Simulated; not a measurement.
Reactions of `C[SiH2][GeH2][Cl]`.

Isolated molecules relaxed with PBE0-D4/def2-TZVP; ΔE leaves out vibrations. CCSD(T)/CBS adds triple-zeta CCSD(T) − MP2 to the extrapolated MP2 energy (def2 sets, frozen cores). This one scheme is used for every species. DFT in def2-TZVPP. B3LYP here is the variant with VWN-RPA as its local correlation; programs differ in this. Open shells (•) are unrestricted, without spin–orbit coupling. Elements past krypton have def2 core potentials. For Br, Ge, I outer-core shells are correlated without core-valence functions, which leaves a few kJ/mol of doubt a bond. Scalar relativity is left out up to krypton. One conformer a species, not always the lowest.

```json
{"reaction": "`C[SiH2][GeH2][Cl]` → `[Cl][GeH2]`• + `C[SiH2]`•", "B3LYP-D4 (kcal/mol)": "72.9", "B2PLYP (kcal/mol)": "72.8", "CCSD(T)/CBS(def2) (kcal/mol)": "79.2"}
{"reaction": "`C[SiH2][GeH2][Cl]` + H₂ → `[SiH3][GeH2][Cl]` + CH₄", "B3LYP-D4 (kcal/mol)": "-6.4", "B2PLYP (kcal/mol)": "-7.5", "CCSD(T)/CBS(def2) (kcal/mol)": "-5.7"}
{"reaction": "`C[SiH2][GeH2][Cl]` + `S[SiH2]Cl` → `Cl[SiH2][S][GeH2][Cl]` + `C[SiH3]`", "B3LYP-D4 (kcal/mol)": "-8.8", "B2PLYP (kcal/mol)": "-8.6", "CCSD(T)/CBS(def2) (kcal/mol)": "-8.9"}
{"reaction": "`C[SiH2][GeH2][Cl]` + CH₃SH → `C[S][GeH2][Cl]` + `C[SiH3]`", "B3LYP-D4 (kcal/mol)": "-7.9", "B2PLYP (kcal/mol)": "-8.6", "CCSD(T)/CBS(def2) (kcal/mol)": "-8.1"}
{"reaction": "`C[SiH2][GeH2][Cl]` + H₂O → `C[SiH2][GeH2][OH]` + HCl", "B3LYP-D4 (kcal/mol)": "14.4", "B2PLYP (kcal/mol)": "13.5", "CCSD(T)/CBS(def2) (kcal/mol)": "14.7"}
{"reaction": "`C[SiH2][GeH2][Cl]` + HBr → `[Cl][GeH2][SiH2]Br` + CH₄", "B3LYP-D4 (kcal/mol)": "-22.2", "B2PLYP (kcal/mol)": "-22.3", "CCSD(T)/CBS(def2) (kcal/mol)": "-22.3"}
{"reaction": "`C[SiH2][GeH2][Cl]` → `C[SiH3]` + `[Cl][GeH]`", "B3LYP-D4 (kcal/mol)": "27.4", "B2PLYP (kcal/mol)": "28.2", "CCSD(T)/CBS(def2) (kcal/mol)": "31.7"}
{"reaction": "`C[SiH2][GeH2][Cl]` + HI → `[Cl][GeH2][I]` + `C[SiH3]`", "B3LYP-D4 (kcal/mol)": "-14.5", "B2PLYP (kcal/mol)": "-15.7", "CCSD(T)/CBS(def2) (kcal/mol)": "-14.8"}
{"reaction": "`C[SiH2][GeH2][Cl]` → `[Cl][GeH3]` + `C[SiH]`", "B3LYP-D4 (kcal/mol)": "60.4", "B2PLYP (kcal/mol)": "59.1", "CCSD(T)/CBS(def2) (kcal/mol)": "61.2"}
{"reaction": "`C[SiH2][GeH2][Cl]` + `O[SiH](S)Cl` → `O[SiH](Cl)[S][GeH2][Cl]` + `C[SiH3]`", "B3LYP-D4 (kcal/mol)": "-9.1", "B2PLYP (kcal/mol)": "-8.7", "CCSD(T)/CBS(def2) (kcal/mol)": "-9.1"}
```

Largest T1 diagnostic: 0.013, for `[Cl][GeH]`.

Wall times of runs on species here (2 to 12 atoms): PBE0-D4/def2-TZVPP single point (23 runs), 0.05 to 15 s each on 2 to 4 threads, plus one NVIDIA H100 GPU for 2 of the runs; B3LYP-D4/def2-TZVPP single point (23 runs), 0.1 to 15 s each on 2 to 4 threads, plus one NVIDIA H100 GPU for 2 of the runs; CCSD(T)/def2-TZVPP single point (23 runs), 0.1 s to 5.1 min each on 2 to 4 threads, plus one NVIDIA H100 GPU for 3 of the runs; PBE0-D4/def2-TZVP relaxation (23 runs), 0.15 s to 4 min each on 2 to 4 threads, plus one NVIDIA H100 GPU for 2 of the runs; PBE0-D4/def2-TZVP vibrational analysis (21 runs), 0.15 s to 5.6 min each on 2 to 4 threads. They ran on various AMD EPYC, Arm Neoverse and Intel Xeon processors (where recorded). Some hosts and some GPUs were shared with other jobs. The program was a development build.
